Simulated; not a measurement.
The numbers below are computed, except where a source is named.
Task: The mean radii <r> (bohr) of the occupied orbitals of an atom or ion are listed with their occupations. Code: a radial shooting solver on a logarithmic mesh with Libxc functionals. Model: Dirac Kohn-Sham, PBE, spin-unpolarised, spherical densities, point nucleus.

| orbital | occ. | <r> |
|---|---|---|
| 1s1/2 | 2 | 0.01342 |
| 2s1/2 | 2 | 0.05555 |
| 2p1/2 | 2 | 0.04493 |
| 2p3/2 | 4 | 0.05531 |
| 3s1/2 | 2 | 0.1447 |
| 3p1/2 | 2 | 0.1359 |
| 3p3/2 | 4 | 0.1546 |
| 3d3/2 | 4 | 0.1332 |
| 3d5/2 | 6 | 0.1387 |
| 4s1/2 | 2 | 0.3143 |
| 4p1/2 | 2 | 0.3126 |
| 4p3/2 | 4 | 0.3493 |
| 4d3/2 | 4 | 0.3456 |
| 4d5/2 | 6 | 0.3566 |
| 4f5/2 | 6 | 0.3448 |
| 4f7/2 | 8 | 0.3502 |
| 5s1/2 | 2 | 0.6534 |
| 5p1/2 | 2 | 0.6791 |
| 5p3/2 | 4 | 0.7583 |
| 5d3/2 | 4 | 0.8470 |
| 5d5/2 | 6 | 0.8750 |
| 6s1/2 | 2 | 1.441 |
| 6p1/2 | 2 | 1.611 |
| 6p3/2 | 4 | 1.852 |
| 5f5/2 | 4 | 1.390 |
| 7s1/2 | 1 | 3.719 |
| 6d3/2 | 1 | 2.854 |

Name the element and its charge. Open shells, if any, fill j = l - 1/2 first.

Result: Z = 93, neptunium, charge +1: Np+ in [Rn] 5f4 6d1 7s1. The 1s radius gives Z: for a bare nucleus <r> = (2 gamma + 1)/(2Z) with gamma = sqrt(1 - (Z/c)^2), 0.01327 bohr for Z = 93, and screening makes it slightly larger (0.01342 here). The occupations add up to 92, and the charge is Z minus that.

Run time: the run behind this took 0.26 s of wall time on one thread (processor not recorded).
